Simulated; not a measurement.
Values are calculated unless marked as measured or tabulated.
Q: Isoelectronic series with 9 electrons, all held in the configuration [He] 2s2 2p5, which need not be the ground one along the series. Code: a radial shooting solver on a logarithmic mesh with Libxc functionals. Model: Dirac Kohn-Sham, PBEsol, spin-unpolarised, spherical densities, point nucleus; open shells fill j = l - 1/2 first. Total energies (hartree) and orbital eigenvalues (hartree):

| ion | E (hartree) | 2p3/2 | 2p1/2 | 2s1/2 | 1s1/2 |
|---|---|---|---|---|---|
| W65+ | -10499.0944 | -580.5977 | -632.8438 | -647.6383 | -2775.503 |
| Re66+ | -10817.4983 | -598.1212 | -653.7014 | -668.8186 | -2860.797 |
| Os67+ | -11141.9632 | -615.9164 | -675.0060 | -690.4523 | -2947.757 |
| Ir68+ | -11472.5869 | -633.9840 | -696.7661 | -712.5482 | -3036.413 |
| Pt69+ | -11809.4715 | -652.3247 | -718.9908 | -735.1157 | -3126.794 |
| Au70+ | -12152.7233 | -670.9392 | -741.6895 | -758.1644 | -3218.930 |
| Hg71+ | -12502.4537 | -689.8282 | -764.8722 | -781.7046 | -3312.855 |
| Tl72+ | -12858.7788 | -708.9924 | -788.5490 | -805.7468 | -3408.601 |
| Pb73+ | -13221.8202 | -728.4327 | -812.7309 | -830.3023 | -3506.205 |
| Bi74+ | -13591.7048 | -748.1496 | -837.4290 | -855.3826 | -3605.703 |
| Po75+ | -13968.5658 | -768.1441 | -862.6552 | -881.0001 | -3707.133 |
| At76+ | -14352.5425 | -788.4170 | -888.4220 | -907.1674 | -3810.536 |
| Rn77+ | -14743.7812 | -808.9688 | -914.7423 | -933.8982 | -3915.955 |
| Fr78+ | -15142.4352 | -829.8006 | -941.6299 | -961.2065 | -4023.434 |
| Ra79+ | -15548.6658 | -850.9131 | -969.0991 | -989.1072 | -4133.020 |
| Ac80+ | -15962.6422 | -872.3071 | -997.1650 | -1017.616 | -4244.761 |
| Th81+ | -16384.5427 | -893.9834 | -1025.844 | -1046.749 | -4358.711 |
| Pa82+ | -16814.5552 | -915.9429 | -1055.152 | -1076.525 | -4474.922 |
| U83+ | -17252.8774 | -938.1864 | -1085.107 | -1106.961 | -4593.453 |
| Np84+ | -17699.7184 | -960.7148 | -1115.728 | -1138.076 | -4714.364 |
| Am86+ | -18619.8525 | -1006.630 | -1179.049 | -1202.430 | -4963.587 |

Estimate the row of Pu85+.

A: E (hartree) -18155.2989; 2p3/2 -983.5289; 2p1/2 -1147.035; 2s1/2 -1169.892; 1s1/2 -4837.720.

Run times: 22 timed runs behind this needed 0.07 to 0.08 s of wall time each (median 0.08 s), on one thread (processor not recorded).
